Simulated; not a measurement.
The numbers below are computed, except where a source is named.
Polarisability of the europium ion Eu3+, [Xe] 4f6, at imaginary frequency. Level of theory: scalar-relativistic Kohn-Sham, PBE, spin-unpolarised, spherical densities, finite nucleus; Fermi nuclear charge, rms radius 5.1115 fm (a radial shooting solver on a logarithmic mesh with Libxc functionals). Response by self-consistent Sternheimer equations with the Hartree and adiabatic LDA kernel, the relativistic mass of each level held fixed and spin-orbit coupling left out.

w (hartree),alpha1(iw) (bohr^3)
0.00266,6.201
0.0143,6.199
0.0360,6.188
0.0697,6.154
0.118,6.072
0.186,5.910
0.280,5.639
0.413,5.230
0.605,4.639
0.892,3.816
1.35,2.787
2.12,1.737
3.59,0.8973
6.94,0.3573
17.5,0.08405

Static values: alpha1 = 6.201 bohr^3 (0.9189 angstrom^3; uncoupled 11.84). C6 = 34.77, triple-dipole C9 = 148.5 atomic units. One-pole (London) frequency 4 C6 / (3 alpha1^2) = 1.206 hartree, against 1.216 for minus the highest occupied eigenvalue.

Timing: the run behind this took 1.3 s (wall time) on one thread (processor not recorded).
